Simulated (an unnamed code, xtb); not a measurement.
One start, two levels: C3H9OSi (intended: SMILES [CH2][Si](C)(C)O), bond C1-H6 stretched by 1.4 A.

```xyz
14

C     -1.7770     0.1793    -0.5011
Si    -0.0552     0.1580     0.1718
C      0.5395    -1.6552     0.3469
C      1.1790     1.0962    -0.9337
O      0.0442     0.9381     1.6093
H     -3.7213     1.0416     0.7640
H     -2.0179    -0.1898    -1.4828
H     -0.1122    -2.2305     0.9983
H      1.5411    -1.6930     0.7646
H      0.5624    -2.1526    -0.6159
H      2.1848     1.0309    -0.5322
H      0.9174     2.1461    -1.0073
H      1.1892     0.6819    -1.9361
H     -0.4739     0.6492     2.3537
```
Charge 0, spin multiplicity 2.

With GFN2-xTB (xtb) the first stationary point (minimum) lies 105.9 kcal/mol below the start; the intended bonds are there; point group C1.

What does PBE0/def2-TZVP, unrestricted (unnamed code) give from the same start?

The same connectivity: the first stationary point (minimum) lies 106.0 kcal/mol below the start; the intended bonds are there; point group C1.
Distances (Å): C1–Si2 1.850, C1–H6 1.087, C1–H7 1.087, Si2–C3 1.869, Si2–C4 1.864, Si2–O5 1.660, C3–H8 1.094, C3–H9 1.093, C3–H10 1.094, C4–H11 1.093, C4–H12 1.092, C4–H13 1.093, O5–H14 0.958; angles (°): Si2–C1–H6 122.5, Si2–C1–H7 123.5, H6–C1–H7 114.0, C1–Si2–C3 108.7, C1–Si2–C4 111.6, C1–Si2–O5 109.9, C3–Si2–C4 111.1, C3–Si2–O5 111.2, C4–Si2–O5 104.3, Si2–C3–H8 111.5, Si2–C3–H9 110.8, Si2–C3–H10 110.9, H8–C3–H9 107.9, H8–C3–H10 107.6 (the first ones only). GFN2-xTB: This xTB method has no spin polarisation; the multiplicity only sets the occupations.
PBE0: <S²> = 0.75. Bonds are judged by distance (1.2 times the sum of covalent radii, 1.32 for bridging hydrogen, 1.5 where pieces are held stiffly; atoms across a flat four-ring of two O, N, S or halogen bridges, and doubly bridged s-block atoms, are not joined).
